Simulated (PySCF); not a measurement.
Species: C5H10ClO (doublet state).
Geometry (GFN2-xTB, Å), atoms numbered from 1 in this order:
```
atom  x, y, z in Å
C1     2.805    0.083    0.279
C2     1.418   -0.388    0.443
C3     0.445   -0.317   -0.598
Cl4    0.659   -1.869   -1.737
C5    -1.005   -0.383   -0.157
O6    -1.291    0.820    0.522
C7    -2.623    0.898    0.958
H8     3.138    0.606    1.176
H9     2.903    0.739   -0.583
H10    3.484   -0.766    0.142
H11    1.178   -0.949    1.333
H12    0.617    0.488   -1.311
H13   -1.665   -0.498   -1.029
H14   -1.159   -1.246    0.509
H15   -3.322    0.875    0.113
H16   -2.719    1.846    1.484
H17   -2.869    0.074    1.640
```

The hyperfine couplings belong to this conformer and change with its torsions.

As a line formula: `C[CH][C@@H](Cl)COC` [radical].

Method used: PySCF, UKS B3LYP, pcH-1 on C Cl H O, non-relativistic, mean-field spin-orbit, GIAO. Isolated species at its GFN2-xTB geometry (one conformer only). The geometry wasn't refined by DFT: couplings that depend on bond lengths, twists or pyramidal angles can differ widely from those at the functional's own minimum. The SCF solution wasn't tested for stability.

Task: The isotropic 13C couplings are +80.5, -28.8, +4.3, +1.1 MHz. Assign them to C1; C2; C3; C5.

Result: 
```
site  a_iso (MHz)  ρ(0) (bohr⁻³)                 position  distance from C2 (Å)  spin population  largest |T| (MHz)
  C1        -28.8        -0.0256           1 bond from C2                  1.47            -0.07                2.5
  C2        +80.5        +0.0716  largest spin population                  0.00            +0.88              145.1
  C3         +1.1        +0.0011           1 bond from C2                  1.43            -0.05                4.0
  C5         +4.3        +0.0038          2 bonds from C2                  2.50             0.00                2.6
```

ρ(0) is the spin density at the nucleus and T the dipolar tensor; a_iso includes a spin–orbit part; entries for several nuclei are means. The Mulliken spin populations are largest on C2 (+0.88), Cl4 (+0.18) and C1 (-0.07). The angles at C2 add up to 359.3°, so it is planar; its axial dipolar tensor and the negative coupling of its proton fit spin in a p orbital normal to that plane.

The spin density at the nucleus, in bohr⁻³, is negative for C1 (-0.0256) and H11 (-0.0120), for instance. A restricted open-shell determinant has no negative spin density anywhere; here it arises because α and β orbitals differ (spin polarisation).

Means are taken over nuclei equivalent by connectivity, which assumes that they swap fast. The three 1H nuclei of mean +69.1 MHz run from 7.7 to 126.8 MHz in the frozen geometry.

Cost: the PySCF run behind this (17 atoms in its input) took 78 s (wall time) on one thread of Arm Neoverse V2, with a peak memory of 1.1 GiB. The host was shared with other jobs.
